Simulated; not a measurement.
Q: Neutral nobelium, [Rn] 5f14 7s2. Calculated with a radial shooting solver on a logarithmic mesh with Libxc functionals: non-relativistic Kohn-Sham, PBE, spin-polarised, spherical densities, point nucleus. Every spin shell is full or empty, so the densities are truly spherical. Functionals are evaluated on that one density, not self-consistently. Rank these orbital-free kinetic functionals by their error against the exact value of the orbitals, and give that value: Thomas-Fermi, von Weizsacker, TF + vW, TF + vW/9, TF + vW/5, LC94, APBEK, revAPBEK, Perdew 92, Thakkar, Pearson, LKT, PG1, DePristo-Kress, Ernzerhof.

A: Exact: 32788.6 hartree. From best to worst, with 100 (|E| - |E exact|)/|E exact| (equal figures are ties): LC94 +0.04, APBEK +0.06, revAPBEK +0.18, DePristo-Kress -0.19, Ernzerhof -0.45, Perdew 92 -0.63, TF + vW/9 -0.63, Pearson -0.76, Thakkar -0.84, TF + vW/5 +2.27, Thomas-Fermi -4.26, PG1 +11.30, LKT +14.53, TF + vW +28.35, von Weizsacker -67.39.

Timing: the run behind this took 0.34 s of wall time on one thread of Arm Neoverse V2. The host was shared with other jobs.
